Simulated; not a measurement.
A structure relaxed at PBE0-D4/def2-SVP, charge 0, singlet:

```xyz
15

C     2.226    1.920    0.157
C     3.320    2.864    0.235
C    -2.226   -1.920   -0.157
C    -3.320   -2.865   -0.232
N     1.351    1.167    0.094
N    -1.351   -1.166   -0.096
Ni    0.000    0.000   -0.001
H    -0.231    0.145    1.501
H     2.961    3.873   -0.017
H     4.115    2.591   -0.474
H     3.741    2.886    1.251
H     0.230   -0.144   -1.503
H    -2.935   -3.891   -0.135
H    -3.838   -2.777   -1.199
H    -4.043   -2.684    0.577
```

Problem. Give its formula, name or SMILES and point group.

Solution. trans-NiH2(NCMe)2 (C4H8N2Ni). Point group C2 (tolerance 0.1 Å).

Problem. Summarise the bond lengths by kind (pairs closer than 1.2 times the sum of covalent radii, bridged metal pairs left out).

Solution. 2 × C–C 1.45 Å; 2 × C–N 1.16 Å; 2 × N–Ni 1.79 Å; 6 × C–H 1.10 Å; 2 × H–Ni 1.53 Å. The metal has 4 neighbours: N 1.79 Å, N 1.79 Å, H 1.53 Å, H 1.53 Å.

The restricted singlet is unstable towards broken spin symmetry in Hartree–Fock (as tested in another run); at PBE0-D4/def2-SVP this wasn't settled. The relaxation made no stability test and no search for a lower SCF solution. No other spin state of charge 0 was run. Another isomer (singlet) lies 0.35 eV lower at PBE0-D4/def2-TZVP; other spin states weren't run for this one.

Cost: the PBE0-D4/def2-SVP relaxation behind this (15 atoms in its input) needed 16 s (wall time) on 4 threads of Arm Neoverse V1. The command was `dft run in.yaml --threads 4 --pin off --events-out ev --progress --plain --max-ram 4787MiB`. The host was shared, and the program was a development build.
